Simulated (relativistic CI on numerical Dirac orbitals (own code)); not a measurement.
Rf⁷³⁺: q coefficients and field-shift factors

Calculated at this level of theory: Dirac-Coulomb-Breit CI, KLI orbitals optimised for each configuration, derivatives by finite differences, unscaled Slater integrals, QED left out (own radial code, finite nucleus).

CI space (outside the closed core [Ar] 3d10): 4s²4p, 4s²4d, 4s4p², 4s²4f, 4p³, 4s4p4d, 4s4p4f, 4p4d². Levels of other configurations are missing.

With x = (α/α₀)² − 1 an excitation energy changes as ω = ω₀ + qx; K = 2q/ω₀ is the relative enhancement. Terms are leading LS components, so labels can repeat. The field-shift factor is F = δν/δ⟨r²⟩ for the transition from the lowest level.

Lowest level 4s²4p ²P°1/2.

```csv
Level,ω₀ (cm⁻¹),q (cm⁻¹),F (GHz/fm²)
4s4p² ⁴P1/2,1551363,475400,-42000
4s²4p ²P°3/2,5043172,7.926e+06,-9040
4s4p² ⁴P3/2,6391244,8.37e+06,-50500
4s4p² ²D5/2,6515882,8.38e+06,-50400
4s4p² ²D3/2,6675952,8.347e+06,-48300
4s4p² ²P1/2,6703186,8.357e+06,-50500
4s²4d ²D3/2,7301959,8.125e+06,-10900
4p³ ²P°3/2,8193278,8.848e+06,-89500
4s²4d ²D5/2,8237723,9.144e+06,-8770
4s4p4d ⁴F°3/2,8508948,8.555e+06,-51300
4s4p4d ⁴F°5/2,8628153,8.577e+06,-50500
4s4p4d ⁴D°1/2,8809759,8.586e+06,-50500
4s4p4d ²P°3/2,8847663,8.603e+06,-51900
4s4p4d ⁴P°5/2,9581032,9.58e+06,-50200
4s4p4d ²F°7/2,9677754,9.606e+06,-49900
4s4p4d ²F°5/2,9759174,9.606e+06,-50400
4s4p4d ²P°3/2,9780698,9.61e+06,-51100
4s²4f ²F°5/2,10479940,9.15e+06,-8420
4s²4f ²F°7/2,10791118,9.433e+06,-8640
4s4p² ⁴P5/2,11500663,1.623e+07,-59300
4s4p² ²S1/2,11742303,1.629e+07,-59300
4s4p² ²P3/2,11778377,1.598e+07,-58800
4s4p4f ⁴G5/2,11807956,9.561e+06,-49900
```

At this charge energies of transitions that change n are usually good to better than 1 %, and those within a shell (Δn = 0) to a few per cent.

(1) Which transition from the lowest level has the largest |K|?

## Answers

(1) 4s²4p ²P°3/2 at 5043172 cm⁻¹, K = 3.14.
